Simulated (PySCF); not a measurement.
Isomers of C3H8OSi2.

All values: PBE0/pcSseg-1 (PySCF) at GFN2-xTB geometries, gas phase, one conformer each.

Question: Rank by the lowest Hirshfeld charge on any atom, lowest value first.
A. `[CH3:1][C:2]#[C:3][SiH2:4][O:5][SiH3:6]` with C3–Si4–O5–Si6 -33°
B. `[O:1]=[CH:2][SiH:3]1[CH2:4][SiH2:5][CH2:6]1` with O1–C2–Si3–C4 132°
C. `[CH3:1][O:2][SiH2:3][C:4]#[C:5][SiH3:6]` with C1–O2–Si3–C4 -57°

Answer: A (-0.303 e), B (-0.256 e), C (-0.225 e).

Question: Rank by the highest IAO charge on any atom, lowest value first.
A. `[CH3:1][O:2][SiH2:3][C:4]#[C:5][SiH3:6]` with C1–O2–Si3–C4 -57°
B. `[O:1]=[CH:2][SiH:3]1[CH2:4][SiH2:5][CH2:6]1` with O1–C2–Si3–C4 132°
C. `[SiH3][C@@H]1C=CO[SiH2]1`

Answer: B (+0.861 e), C (+1.003 e), A (+1.023 e).

Question: Rank by dipole moment, highest first.
A. `[CH3:1][C:2]#[C:3][SiH2:4][O:5][SiH3:6]` with C3–Si4–O5–Si6 -33°
B. `[CH3:1][O:2][SiH2:3][C:4]#[C:5][SiH3:6]` with C1–O2–Si3–C4 -57°
C. `[SiH3][C@@H]1C=CO[SiH2]1`
D. `[O:1]=[CH:2][SiH:3]1[CH2:4][SiH2:5][CH2:6]1` with O1–C2–Si3–C4 132°

Answer: D (2.70 D), A (1.89 D), B (1.36 D), C (1.02 D).

All values together:

```json
{"SMILES": "[SiH3][C@@H]1C=CO[SiH2]1", "μ (D)": "1.02", "HOMO (eV)": "-6.46", "LUMO (eV)": "0.28", "lowest IAO charge (e)": "-0.667 (C)", "highest IAO charge (e)": "+1.003 (Si)", "lowest Hirshfeld charge (e)": "-0.219 (O)", "highest Hirshfeld charge (e)": "+0.418 (Si)"}
{"SMILES": "CC#C[SiH2]O[SiH3]", "μ (D)": "1.89", "HOMO (eV)": "-7.74", "LUMO (eV)": "-0.19", "lowest IAO charge (e)": "-0.889 (O)", "highest IAO charge (e)": "+1.038 (Si)", "lowest Hirshfeld charge (e)": "-0.303 (O)", "highest Hirshfeld charge (e)": "+0.420 (Si)"}
{"SMILES": "CO[SiH2]C#C[SiH3]", "μ (D)": "1.36", "HOMO (eV)": "-8.10", "LUMO (eV)": "-0.79", "lowest IAO charge (e)": "-0.634 (O)", "highest IAO charge (e)": "+1.023 (Si)", "lowest Hirshfeld charge (e)": "-0.225 (O)", "highest Hirshfeld charge (e)": "+0.417 (Si)"}
{"SMILES": "O=C[SiH]1C[SiH2]C1", "μ (D)": "2.70", "HOMO (eV)": "-6.80", "LUMO (eV)": "-1.57", "lowest IAO charge (e)": "-0.835 (C)", "highest IAO charge (e)": "+0.861 (Si)", "lowest Hirshfeld charge (e)": "-0.256 (C)", "highest Hirshfeld charge (e)": "+0.369 (Si)"}
```

Conformers: `[CH3:1][C:2]#[C:3][SiH2:4][O:5][SiH3:6]` with C3–Si4–O5–Si6 -33°; `[CH3:1][O:2][SiH2:3][C:4]#[C:5][SiH3:6]` with C1–O2–Si3–C4 -57°; `[O:1]=[CH:2][SiH:3]1[CH2:4][SiH2:5][CH2:6]1` with O1–C2–Si3–C4 132°.

Cost: 4 timed runs behind this (PBE0/pcSseg-1 NMR shielding; inputs of 14 atoms) took 15 to 42 s of wall time each, on one thread of Arm Neoverse N1 or Intel Xeon Platinum 8559C (where recorded). Some hosts were shared with other jobs.
